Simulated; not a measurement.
The numbers below are computed, except where a source is named.
Task: All-electron atom: the bohrium ion Bh+ in [Rn] 5f14 6d4 7s2 (the NIST ground configuration). Level of theory: Dirac Kohn-Sham, BLYP, spin-unpolarised, spherical densities, point nucleus; open shells are shared between the two j in proportion to 2j + 1; speed of light set to 685.18 atomic units (5 times the physical value, a model run) (a radial shooting solver on a logarithmic mesh with Libxc functionals). Some entries of the table are withheld. Estimate them.

| orbital | occ. | eigenvalue (Ry) | <r> (bohr) | <r^2> (bohr^2) |
|---|---|---|---|---|
| 1s1/2 | 2 | -10169.59 | 0.01400 | 0.0002624 |
| 2s1/2 | 2 | -1825.369 | 0.05824 | 0.003975 |
| 2p1/2 | 2 | -1774.865 | 0.04894 | 0.002899 |
| 2p3/2 | 4 | -1759.499 | 0.04936 | 0.002944 |
| 3s1/2 | 2 | (1) | 0.1436 | 0.02348 |
| 3p1/2 | 2 | -458.6608 | 0.1356 | (2) |
| 3p3/2 | 4 | -455.0712 | 0.1363 | (3) |
| 3d3/2 | 4 | -407.7108 | 0.1174 | 0.01600 |
| 3d5/2 | 6 | -406.6963 | 0.1176 | 0.01606 |
| 4s1/2 | 2 | -132.9848 | 0.2988 | 0.1003 |
| 4p1/2 | 2 | -120.5958 | 0.2960 | 0.09912 |
| 4p3/2 | 4 | -119.5993 | 0.2973 | 0.09998 |
| 4d3/2 | 4 | -96.47027 | 0.2890 | 0.09568 |
| 4d5/2 | 6 | -96.20770 | 0.2894 | 0.09595 |
| 4f5/2 | 6 | -63.75919 | 0.2686 | 0.08308 |
| 4f7/2 | 8 | -63.67392 | 0.2688 | 0.08321 |
| 5s1/2 | 2 | -31.31302 | 0.5921 | 0.3912 |
| 5p1/2 | 2 | -26.03645 | 0.6085 | 0.4150 |
| 5p3/2 | 4 | -25.76695 | 0.6113 | 0.4187 |
| 5d3/2 | 4 | (4) | 0.6532 | 0.4830 |
| 5d5/2 | 6 | (5) | 0.6542 | 0.4845 |
| 6s1/2 | 2 | -5.19845 | 1.287 | 1.847 |
| 5f5/2 | 6 | -4.53397 | (6) | 0.7273 |
| 5f7/2 | 8 | -4.52036 | (7) | 0.7287 |
| 6p1/2 | 2 | -3.58933 | 1.415 | (8) |
| 6p3/2 | 4 | -3.54361 | 1.423 | (9) |
| 6d3/2 | 1.6 | (10) | 1.938 | 4.333 |
| 6d5/2 | 2.4 | (11) | 1.942 | 4.355 |
| 7s1/2 | 2 | -0.82631 | 3.304 | 12.22 |

Result: 
(1) 3s1/2 eigenvalue (Ry): -484.1485
(2) 3p1/2 <r^2> (bohr^2): 0.02125
(3) 3p3/2 <r^2> (bohr^2): 0.02146
(4) 5d3/2 eigenvalue (Ry): -16.31815
(5) 5d5/2 eigenvalue (Ry): -16.25609
(6) 5f5/2 <r> (bohr): 0.7883
(7) 5f7/2 <r> (bohr): 0.7890
(8) 6p1/2 <r^2> (bohr^2): 2.246
(9) 6p3/2 <r^2> (bohr^2): 2.271
(10) 6d3/2 eigenvalue (Ry): -1.18172
(11) 6d5/2 eigenvalue (Ry): -1.17576

The calculation behind this took 0.18 s of wall time on one thread (processor not recorded).
